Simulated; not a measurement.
Reactions of C$_{2}$H$_{7}$FSi (`C[SiH2]CF`).

Computed with an electronic-structure code on PBE0-D4/def2-TZVP structures; ΔE is electronic, products minus reactants. CCSD(T)/CBS is the MP2 limit (def2-TZVPP, def2-QZVPP) plus CCSD(T) − MP2 in def2-TZVPP, frozen cores. This one scheme is used for every species. Functionals use def2-TZVPP. B3LYP here is the variant with VWN-RPA as its local correlation; programs differ in this. def2 core potentials past Kr. For Br, I, Sn outer-core shells are correlated without core-valence functions, which leaves a few kJ/mol of doubt a bond. Scalar relativity is left out up to krypton. One conformer a species, not always the lowest.

```
                                                                reaction  HF/CBS(def2) (kJ/mol)  PBE0-D4 (kJ/mol)  B3LYP-D4 (kJ/mol)  CCSD(T)/CBS(def2) (kJ/mol)
                                    `C[SiH2]CF` + HI → `FC[SiH2]I` + CH₄                    -92               -92                -89                         -92
                       `C[SiH2]CF` + `CC(=O)O` → `C[SiH2]OC(C)=O` + `CF`                   -122               -97               -106                        -108
                                  `C[SiH2]CF` + HBr → `FC[SiH2]Br` + CH₄                   -109              -100               -100                        -102
`C[SiH2]CF` + `[CH3][AlH][CH]1CC1` → `C[SiH2]C1CC1` + `[CH3][AlH][CH2]F`                      5                 6                  6                           6
               `C[SiH2]CF` + `O=C[O][SnH3]` → `FC[SiH2][SnH3]` + `COC=O`                    103                92                 98                         106
                           `C[SiH2]CF` + `N=CF` → `C[SiH2]/N=C/F` + `CF`                    -85               -70                -75                         -74
                         `C[SiH2]CF` + `B1CBO1` → `CC1BOB1` + `FC[SiH3]`                     49                51                 51                          52
```

Largest T1 diagnostic: 0.017, for `O=C[O][SnH3]`.

Wall-clock times of runs on species here (2 to 15 atoms): PBE0-D4/def2-TZVPP single point (20 runs), 0.25 to 6.5 s each on 2 to 4 threads, plus one NVIDIA H100 GPU for one of the runs; CCSD(T)/def2-TZVPP single point (20 runs), 0.55 s to 8.8 min each on 2 to 4 threads, plus one NVIDIA H100 GPU for one of the runs. They ran on various AMD EPYC, Arm Neoverse and Intel Xeon processors (where recorded). Some hosts and some GPUs were shared with other jobs. The program was a development build.
